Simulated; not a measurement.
Ts, 117 electrons, occupied as [Rn] 5f14 6d9.5 7s2 7p5 7d0.5 (fractional occupations, a model configuration).

Method: scalar-relativistic Kohn-Sham, r2SCAN, spin-unpolarised, spherical densities, finite nucleus; meta-GGA in the generalised Kohn-Sham scheme; Fermi nuclear charge, rms radius 6.13 fm (estimated from 0.836 A^(1/3) + 0.57 fm); computed with a radial shooting solver on a logarithmic mesh with Libxc functionals.

Energy parts (hartree):
total: -52895.0825
kinetic: 73115.1178
electron-nucleus: -143711.1534
Hartree: 18442.8387
exchange-correlation: -741.8855

Orbitals (lengths in bohr, moments of r in powers of bohr):
orbital	occ.	eigenvalue (hartree)	<1/r>
1s	2	-7992.764	211.8
2s	2	-1667.476	49.94
2p	6	-1208.693	33.38
3s	2	-453.1842	17.52
3p	6	-331.3738	13.10
3d	10	-264.2265	11.66
4s	2	-133.3635	7.605
4p	6	-93.98974	5.996
4d	10	-68.40231	5.328
4f	14	-45.59435	4.944
5s	2	-36.71342	3.601
5p	6	-23.55025	2.884
5d	10	-14.03745	2.476
6s	2	-7.86610	1.693
5f	14	-5.42711	2.068
6p	6	-4.05808	1.296
6d	9.5	-1.35036	0.9698
7s	2	-1.07613	0.7034
7p	5	-0.34378	0.4673
7d	0.5	-0.01420	0.08290

The highest occupied level is 7d at -0.386 eV. The electron density at the nucleus is 6.515e+07 e/bohr^3 (large components only). The density falls to 0.001 e/bohr^3 at r = 4.68 bohr.

Time and hardware: the run behind this needed 0.21 s (wall time) on one thread (processor not recorded).
